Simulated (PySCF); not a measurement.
Isomers of C4H9FOSi, one conformer each. Level of theory: core-valence-separated Tamm–Dancoff BHandHLYP/aug-pcX-1 (pcseg-1 on H, def2-SVPD on Si) in PySCF, non-relativistic, gas phase, PBE0-D3(BJ)/def2-SVP geometry. Absolute energies from this functional tend to lie a few eV below measured edges; no shift was applied.

P. `FC[C@H]1CC[SiH2]O1`
Q. `CO[C@@H]1[SiH2]C[C@@H]1F`

Main lines, eV (oscillator strength):
1. C K: 285.0 (0.018), 285.6 (0.020), 285.9 (0.016), 286.1 (0.032), 286.3 (0.010); O K: 533.3 (0.013), 534.0 (0.003), 534.2 (0.020), 534.5 (0.009), 534.7 (0.003); F K: 685.3 (0.026), 686.4 (0.008), 686.7 (0.003), 687.5 (0.003)
2. C K: 285.3 (0.009), 285.6 (0.013), 285.8 (0.021), 285.8 (0.021), 286.2 (0.027); O K: 532.6 (0.006), 533.8 (0.017), 533.9 (0.013), 534.2 (0.012), 534.3 (0.007); F K: 685.4 (0.025), 686.6 (0.010), 687.9 (0.007), 688.2 (0.004)
Listed: the first five lines at most of each edge with a tenth or more of its strongest line's intensity; roots within 0.03 eV on the same or equivalent atoms are summed. Only the lowest roots were sought, and the top ones are left out.

Question: Which spectrum belongs to which isomer?

Answer: 1 = Q, 2 = P.
- P: first C line listed at 285.3 eV, hole on the sp3 carbon bound to silicon; first O line listed at 532.6 eV, hole on the silyl ether oxygen; first F line listed at 685.4 eV, hole on the alkyl fluorine.
- Q: first C line listed at 285.0 eV, hole on the sp3 carbon bound to silicon; first O line listed at 533.3 eV, hole on the ether oxygen; first F line listed at 685.3 eV, hole on the alkyl fluorine.

Question: What are the ground-state energies of the isomers at BHandHLYP/aug-pcX-1 (pcseg-1 on H, def2-SVPD on Si), relative to the lowest?

Answer: P 0.0, Q 218.5 kJ/mol (electronic energies on these geometries, no dispersion or zero-point terms).

Run times: of two timed runs behind this (inputs of 16 atoms), the shorter took 49 s of wall time and the longer 1.7 min, on one thread of Intel Xeon at 2.5 GHz (where recorded). Some hosts were shared with other jobs, which can slow a run.
